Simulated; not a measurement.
Po LXVIII, configuration [Ne] 3s1 3p5 3d1 (not the ground configuration). All-electron calculation, scalar-relativistic Kohn-Sham, PBE, spin-polarised, spherical densities, point nucleus; open shells are filled with parallel spins first (spin-orbit coupling, left out, can overturn this in heavy ions). Program: a radial shooting solver on a logarithmic mesh with Libxc functionals.

Local quantities along the radius. ELF = 1/(1 + alpha^2) is the electron localisation function; alpha = (tau - tau_W)/tau_unif compares the Pauli kinetic energy density with that of the uniform gas (summed over spins). tau is taken from the large components.

```
   r/bohr * ELF (the largest magnitude, 1, reaches the edge; | marks zero)
0.0005973 |                                                      *
0.0007413 |                                                      *
  0.00092 |                                                      *
 0.001133 |                                                      *
 0.001406 |                                                      *
 0.001745 |                                                      *
 0.002165 |                                                      *
 0.002688 |                                                      *
 0.003336 |                                                      *
 0.004107 |                                                      *
 0.005097 |                                                      *
 0.006326 |                                                     *
 0.007851 |                                                     *
 0.009744 |                                                   *
  0.01209 |                                             *
  0.01489 |                                  *
  0.01848 |                      *
  0.02293 |                  *
  0.02846 |                       *
  0.03533 |                                  *
  0.04384 |                                          *
  0.05398 |                                           *
    0.067 |                                    *
  0.08315 |                *
   0.1032 |           *
   0.1281 |                           *
   0.1577 |                                         *
   0.1957 |                                          *
   0.2429 |                                *
   0.3015 |          *
   0.3741 |*
   0.4643 *
```

On this mesh the ELF has minima near r = 0.023, 0.092 bohr, which separate the shells, and maxima near 0.054 (0.81), 0.18 (0.80).

The run behind this needed 0.14 s (wall time) on one thread (processor not recorded).
